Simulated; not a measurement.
The numbers below are computed, except where a source is named.
Neutral einsteinium, 99 electrons, occupied as [Rn] 5f11 6d1 7s1 (not the ground configuration).

Level of theory: scalar-relativistic Kohn-Sham, BLYP, spin-polarised, spherical densities, finite nucleus; open shells are filled with parallel spins first (spin-orbit coupling, left out, can overturn this in heavy ions); Fermi nuclear charge, rms radius 5.85 fm (estimated from 0.836 A^(1/3) + 0.57 fm) (a radial shooting solver on a logarithmic mesh with Libxc functionals).

Energy parts (hartree):
| part | energy |
|---|---|
| total | -33795.8240 |
| kinetic | 41069.3711 |
| electron-nucleus | -86775.7656 |
| Hartree | 12452.0152 |
| exchange-correlation | -541.4446 |

Orbitals (lengths in bohr, moments of r in powers of bohr; r(90%) holds 90 % of the orbital's charge):
| orbital | occ. | eigenvalue (hartree) | r(90%) |
|---|---|---|---|
| 1s up | 1 | -5108.068 | 0.0228 |
| 1s down | 1 | -5108.068 | 0.0228 |
| 2s up | 1 | -983.0386 | 0.0802 |
| 2s down | 1 | -983.0377 | 0.0802 |
| 2p up | 3 | -793.9699 | 0.0799 |
| 2p down | 3 | -793.9690 | 0.0799 |
| 3s up | 1 | -253.8798 | 0.195 |
| 3s down | 1 | -253.8650 | 0.195 |
| 3p up | 3 | -202.2672 | 0.207 |
| 3p down | 3 | -202.2514 | 0.207 |
| 3d up | 5 | -162.3879 | 0.195 |
| 3d down | 5 | -162.3753 | 0.195 |
| 4s up | 1 | -67.31112 | 0.406 |
| 4s down | 1 | -67.30134 | 0.406 |
| 4p up | 3 | -50.49991 | 0.446 |
| 4p down | 3 | -50.49175 | 0.446 |
| 4d up | 5 | -35.31416 | 0.472 |
| 4d down | 5 | -35.30501 | 0.471 |
| 4f up | 7 | -19.85862 | 0.476 |
| 4f down | 7 | -19.84425 | 0.476 |
| 5s up | 1 | -15.38189 | 0.814 |
| 5s down | 1 | -15.33682 | 0.813 |
| 5p up | 3 | -10.01055 | 0.930 |
| 5p down | 3 | -9.95339 | 0.929 |
| 5d up | 5 | -4.84403 | 1.10 |
| 5d down | 5 | -4.77804 | 1.10 |
| 5f up | 7 | -0.17775 | 1.88 |
| 5f down | 4 | -0.11362 | 1.93 |
| 6s up | 1 | -2.13686 | 1.82 |
| 6s down | 1 | -2.07748 | 1.82 |
| 6p up | 3 | -0.90598 | 2.39 |
| 6p down | 3 | -0.85906 | 2.40 |
| 6d up | 1 | -0.03165 | 7.01 |
| 7s up | 1 | -0.15800 | 5.72 |
| 7s down | 0 | -0.12664 | 5.91 |

The highest occupied level is 6d up at -0.861 eV. The configuration is held as typed, so some empty levels lie below it. The density falls to 0.001 e/bohr^3 at r = 4.93 bohr. Summed over all electrons, <r^2> = 93.54 bohr^2, which gives a Langevin (diamagnetic) susceptibility term of -74.1 x 10^-6 cm^3/mol. The spin density at the nucleus is 220.5 e/bohr^3 (1s 0.7, 2s -2.0, 3s -13.4, 4s 13.0, 5s -46.0, 6s 31.3, 7s 236.9). Spin moment in Bohr magnetons: 5.

Timing: the calculation behind this took 0.32 s of wall time on one thread (processor not recorded).
